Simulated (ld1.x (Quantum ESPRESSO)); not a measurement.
# Wu–Cohen PAW dataset for U, scalar-relativistic all-electron reference.

ld1.x (Quantum ESPRESSO) 7.5 was run on this input:

```
&input
   title='U', zed=92., rel=1, dft='WC', iswitch=3,
   config='[Rn] 5f3 6d1 7s1 7p0',
   nld=4, rlderiv=3.95, eminld=-6.0, emaxld=5.0, deld=0.02
 /
 &inputp
   pseudotype=3, lpaw=.true., tm=.true., lloc=-1, rcloc=1.85,
   nlcc=.true.,
   which_augfun='BESSEL', rmatch_augfun=0.95,
   file_pseudopw='U.UPF', file_wfcaegen='ae.wfc', file_wfcncgen='nc.wfc', file_beta='beta', file_chi='chi', file_wfcusgen='us.wfc'
 /
8
6S  1  0   2.00   0.00  1.85  2.05  0.0
7S  2  0   1.00   0.00  1.85  2.05  0.0
6P  2  1   6.00   0.00  3.00  3.65  0.0
7P  3  1   0.00   0.00  3.00  3.65  0.0
6D  3  2   1.00   0.00  2.25  2.85  0.0
6D  3  2   0.00   1.20  2.25  2.85  0.0
5F  4  3   3.00   0.00  1.10  1.45  0.0
5F  4  3   0.00  -0.05  1.10  1.45  0.0
 &test
   configts(1)='5f3 6s2 6p6 6d1 7s1 7p0'
 /
```

Command:

```bash
ld1.x < U.in > U.out
```

The program printed (shortened: banner, matrices, multipoles, cross overlaps and the repeated all-electron block are left out):

```
Program LD1 v.7.5
     --------------------------- All-electron run ----------------------------

     U
     scalar relativistic calculation

     atomic number is 92.00
     dft =WC   lsd =0 sic =0 latt =0  beta=0.20 tr2=1.0E-14
     Exchange-correlation= WC
                           (   1   4  11   4   0   0   0)
     mesh =1291 r(mesh) =  99.80432 a.u. xmin = -7.00 dx = 0.01250
     1 Ry =  13.60569312 eV, c = 137.03599908

     n l     nl                  e(Ry)          e(Ha)          e(eV)
     1 0     1S 1( 2.00)     -8533.7832     -4266.8916   -116108.0358
     2 0     2S 1( 2.00)     -1595.9294      -797.9647    -21713.7257
     2 1     2P 1( 6.00)     -1325.1359      -662.5680    -18029.3925
     3 0     3S 1( 2.00)      -403.2646      -201.6323     -5486.6946
     3 1     3P 1( 6.00)      -328.1371      -164.0685     -4464.5323
     4 0     4S 1( 2.00)      -103.0859       -51.5430     -1402.5554
     4 1     4P 1( 6.00)       -78.5586       -39.2793     -1068.8435
     3 2     3D 1(10.00)      -263.1637      -131.5818     -3580.5240
     5 0     5S 1( 2.00)       -23.2523       -11.6261      -316.3635
     5 1     5P 1( 6.00)       -15.6731        -7.8365      -213.2432
     4 2     4D 1(10.00)       -53.9415       -26.9708      -733.9116
     6 0     6S 1( 2.00)        -3.9677        -1.9838       -53.9827
     5 2     5D 1(10.00)        -7.7175        -3.8588      -105.0021
     4 3     4F 1(14.00)       -27.8471       -13.9235      -378.8789
     6 1     6P 1( 6.00)        -2.1558        -1.0779       -29.3310
     5 3     5F 1( 3.00)        -0.6901        -0.3450        -9.3892
     6 2     6D 1( 1.00)        -0.5807        -0.2904        -7.9013
     7 0     7S 1( 1.00)        -0.6838        -0.3419        -9.3034
     7 1     7P 1( 0.00)        -0.3861        -0.1930        -5.2527

     final scf error:  7.2E-15 reached in  37 iterations

     Etot =  -55954.317139 Ry,  -27977.158570 Ha, -761297.267901 eV

     Ekin =   65895.171549 Ry,   32947.585775 Ha,  896549.482389 eV
     Encl = -141691.924687 Ry,  -70845.962343 Ha,-1927816.845293 eV
     Eh   =   20782.518702 Ry,   10391.259351 Ha,  282760.571787 eV
     Exc  =    -940.082704 Ry,    -470.041352 Ha,  -12790.476784 eV

     normalization and overlap integrals

     s(1S/1S) =  1.000000  <r> =   0.0136  <r2> =    0.0003  r(max) =   0.0082
     s(2S/2S) =  1.000000  <r> =   0.0573  <r2> =    0.0039  r(max) =   0.0481
     s(2P/2P) =  1.000000  <r> =   0.0534  <r2> =    0.0035  r(max) =   0.0414
     s(3S/3S) =  1.000000  <r> =   0.1478  <r2> =    0.0250  r(max) =   0.1375
     s(3P/3P) =  1.000000  <r> =   0.1521  <r2> =    0.0269  r(max) =   0.1392
     s(4S/4S) =  1.000000  <r> =   0.3201  <r2> =    0.1156  r(max) =   0.3060
     s(4P/4P) =  1.000000  <r> =   0.3450  <r2> =    0.1351  r(max) =   0.3257
     s(3D/3D) =  1.000000  <r> =   0.1384  <r2> =    0.0224  r(max) =   0.1140
     s(5S/5S) =  1.000000  <r> =   0.6667  <r2> =    0.4967  r(max) =   0.6317
     s(5P/5P) =  1.000000  <r> =   0.7512  <r2> =    0.6331  r(max) =   0.7070
     s(4D/4D) =  1.000000  <r> =   0.3581  <r2> =    0.1475  r(max) =   0.3298
     s(6S/6S) =  1.000000  <r> =   1.4705  <r2> =    2.4149  r(max) =   1.3542
     s(5D/5D) =  1.000000  <r> =   0.8833  <r2> =    0.8861  r(max) =   0.8011
     s(4F/4F) =  1.000000  <r> =   0.3546  <r2> =    0.1473  r(max) =   0.2839
     s(6P/6P) =  1.000000  <r> =   1.8163  <r2> =    3.7110  r(max) =   1.6132
     s(5F/5F) =  1.000000  <r> =   1.4769  <r2> =    2.7260  r(max) =   1.0679
     s(6D/6D) =  1.000000  <r> =   2.9427  <r2> =   10.0628  r(max) =   2.3472
     s(7S/7S) =  1.000000  <r> =   3.7304  <r2> =   15.5736  r(max) =   3.3308
     s(7P/7P) =  1.000000  <r> =   5.0312  <r2> =   28.4167  r(max) =   4.3851

     ------------------------ End of All-electron run ------------------------

     --------------------- Generating PAW atomic setup --------------------

      Generating local potential from pseudized AE potential:
      Matching radius rcloc =   1.8500

      Local pseudo, rcloc= 1.828 Estimated cut-off energy=     7.36 Ry

      Computing core charge for nlcc:

       r > 1.14 : true rho core
       r < 1.14 : rho core = a sin(br)/r    a=  20.78  b=   2.36

      Integrated core pseudo-charge :  12.96
      Wfc-us  6S rcutus= 2.071  Estimated cut-off energy=    12.55 Ry
      Wfc-us  7S rcutus= 2.071  Estimated cut-off energy=    24.06 Ry
      Wfc-us  6P rcutus= 3.681  Estimated cut-off energy=     6.66 Ry
      Wfc-us  7P rcutus= 3.681  Estimated cut-off energy=     5.20 Ry
      Wfc-us  6D rcutus= 2.867  Estimated cut-off energy=    13.83 Ry
      Wfc-us  6D rcutus= 2.867  Estimated cut-off energy=    23.20 Ry
      Wfc-us  5F rcutus= 1.460  Estimated cut-off energy=    73.18 Ry
      Wfc-us  5F rcutus= 1.460  Estimated cut-off energy=    75.55 Ry

     Required augmentation: BESSEL   radius:    0.950000
     Suggested rho cutoff for augmentation: 169.76 Ry

     Estimated PAW energy =-1024.064500 Ryd

     ------------------- End of pseudopotential generation -------------------

     Computing logarithmic derivative in   3.94315
     Computing logarithmic derivative in   3.94315
     Computing the partial wave expansion
     R is outside the sphere for l=    0 j= 0.00
     R is outside the sphere for l=    0 j= 0.00
     R is outside the sphere for l=    1 j= 0.00
     R is outside the sphere for l=    1 j= 0.00
     R is outside the sphere for l=    2 j= 0.00
     R is outside the sphere for l=    2 j= 0.00
     R is outside the sphere for l=    3 j= 0.00
     R is outside the sphere for l=    3 j= 0.00

     ---------------------- Testing the pseudopotential ----------------------

     U
     scalar relativistic calculation

     atomic number is 92.00   valence charge is 14.00
     dft = SLA  PW   WCX  PBC   lsd =0 sic =0 latt =0  beta=0.20 tr2=1.0E-14
     mesh =1291 r(mesh) =  99.80432 xmin = -7.00 dx = 0.01250

     n l     nl             e AE (Ry)        e PS (Ry)    De AE-PS (Ry)
     4 3     5F   1( 3.00)       -0.69009       -0.69004       -0.00005
     1 0     6S   1( 2.00)       -3.96766       -3.96799        0.00034
     2 1     6P   1( 6.00)       -2.15579       -2.15563       -0.00016
     3 2     6D   1( 1.00)       -0.58074       -0.58075        0.00001
     2 0     7S   1( 1.00)       -0.68379       -0.68383        0.00004
     3 1     7P   1( 0.00)       -0.38606       -0.38602       -0.00004

     eps = 3.4E-15  iter = 14

     Etot =  -55954.317139 Ry,  -27977.158570 Ha, -761297.267901 eV
     Etotps = -1024.064489 Ry,    -512.032244 Ha,  -13933.107173 eV

     Ekin =     211.666091 Ry,     105.833045 Ha,    2879.863878 eV
     Encl =    -377.071582 Ry,    -188.535791 Ha,   -5130.320230 eV
     Ehrt =      81.424282 Ry,      40.712141 Ha,    1107.833790 eV
     Ecxc =    -940.083279 Ry,    -470.041640 Ha,  -12790.484610 eV
     (Ecc =     -24.147451 Ry,     -12.073726 Ha,    -328.542815 eV)

     ---------------------- End of pseudopotential test ----------------------
```

Generation and configuration tests took about 7.9 s on one core of a shared server CPU.

Transferability test of the new file with ld1.x, input:

```
&input
   title='U', zed=92., rel=1, dft='WC', iswitch=2,
   config='[Rn] 5f3 6d1 7s1 7p0'
 /
 &test
   file_pseudo='U.UPF', nconf=8,
   configts(1)='5f3 6s2 6p6 6d1 7s1 7p0',
   configts(2)='5f3 6s2 6p6 6d1 7s2 7p0',
   configts(3)='5f3 6s2 6p6 6d1 7s0 7p0',
   configts(4)='5f3 6s2 6p6 6d0 7s0 7p0',
   configts(5)='5f2 6s2 6p6 6d0 7s0 7p0',
   configts(6)='5f3 6s2 6p6 6d0 7s2 7p1',
   configts(7)='5f3 6s1 6p6 6d1 7s2 7p0',
   configts(8)='5f3 6s2 6p6 6d1 7s1.5 7p0'
 /
```

```bash
ld1.x < U.test.in > U.test.out
```

Pseudopotential blocks of its output, shortened (energy terms left out; the distinct warnings before each block abridged to one line each):

```
     ---------------------- Testing the pseudopotential ----------------------

     n l     nl             e AE (Ry)        e PS (Ry)    De AE-PS (Ry)
     4 3     5F   1( 3.00)       -0.69009       -0.69004       -0.00005
     1 0     6S   1( 2.00)       -3.96766       -3.96799        0.00034
     2 1     6P   1( 6.00)       -2.15579       -2.15563       -0.00016
     3 2     6D   1( 1.00)       -0.58074       -0.58075        0.00001
     2 0     7S   1( 1.00)       -0.68379       -0.68383        0.00004
     3 1     7P   1( 0.00)       -0.38606       -0.38602       -0.00004

     eps = 7.8E-15  iter = 13

     Etot =  -55954.317139 Ry,  -27977.158570 Ha, -761297.267902 eV
     Etotps = -1024.064488 Ry,    -512.032244 Ha,  -13933.107164 eV

     ---------------------- End of pseudopotential test ----------------------

          Warning: convergence not achieved
     Warning: n=1, l=0 expected 0 nodes, found 1
     Warning: n=2, l=0 expected 1 nodes, found 2
     Warning: n=2, l=1 expected 0 nodes, found 1
     ---------------------- Testing the pseudopotential ----------------------

     n l     nl             e AE (Ry)        e PS (Ry)    De AE-PS (Ry)
     4 3     5F   1( 3.00)       -0.24480       -0.25218        0.00737  !
     1 0     6S   1( 2.00)       -3.51927       -3.50527       -0.01399  !
     2 1     6P   1( 6.00)       -1.70758       -1.67970       -0.02788  !
     3 2     6D   1( 1.00)       -0.17248       -0.17928        0.00680  !
     2 0     7S   1( 2.00)       -0.31396       -0.31362       -0.00034
     3 1     7P   1( 0.00)       -0.08104       -0.08365        0.00261

     eps = 1.9E-02  iter =201

     Etot =  -55954.812750 Ry,  -27977.406375 Ha, -761304.011033 eV
     Etotps = -1024.421054 Ry,    -512.210527 Ha,  -13937.958489 eV
     dEtot_ae =      -0.495611 Ry
     dEtot_ps =      -0.356566 Ry,   Delta E=      -0.139045 Ry

     ---------------------- End of pseudopotential test ----------------------

          ---------------------- Testing the pseudopotential ----------------------

     n l     nl             e AE (Ry)        e PS (Ry)    De AE-PS (Ry)
     4 3     5F   1( 3.00)       -1.20092       -1.19988       -0.00104
     1 0     6S   1( 2.00)       -4.48395       -4.46606       -0.01789  !
     2 1     6P   1( 6.00)       -2.66823       -2.67333        0.00509  !
     3 2     6D   1( 1.00)       -1.03958       -1.03697       -0.00261
     2 0     7S   1( 0.00)       -1.08618       -1.08361       -0.00257
     3 1     7P   1( 0.00)       -0.73141       -0.73214        0.00073

     eps = 9.4E-15  iter = 27

     Etot =  -55953.436252 Ry,  -27976.718126 Ha, -761285.282828 eV
     Etotps = -1023.184450 Ry,    -511.592225 Ha,  -13921.133638 eV
     dEtot_ae =       0.880887 Ry
     dEtot_ps =       0.880038 Ry,   Delta E=       0.000849 Ry

     ---------------------- End of pseudopotential test ----------------------

          ---------------------- Testing the pseudopotential ----------------------

     n l     nl             e AE (Ry)        e PS (Ry)    De AE-PS (Ry)
     4 3     5F   1( 3.00)       -1.89193       -1.89986        0.00792  !
     1 0     6S   1( 2.00)       -5.18542       -5.16268       -0.02274  !
     2 1     6P   1( 6.00)       -3.34861       -3.33410       -0.01451  !
     3 2     6D   1( 0.00)       -1.63342       -1.64426        0.01084  !
     2 0     7S   1( 0.00)       -1.59542       -1.58999       -0.00542  !
     3 1     7P   1( 0.00)       -1.16252       -1.18195        0.01943  !

     eps = 4.8E-15  iter = 51

     Etot =  -55952.105097 Ry,  -27976.052548 Ha, -761267.171531 eV
     Etotps = -1021.833661 Ry,    -510.916830 Ha,  -13902.755214 eV
     dEtot_ae =       2.212042 Ry
     dEtot_ps =       2.230827 Ry,   Delta E=      -0.018785 Ry

     ---------------------- End of pseudopotential test ----------------------
```

The test run then stopped with an error in new_paw_hamiltonian: “negative rho”.
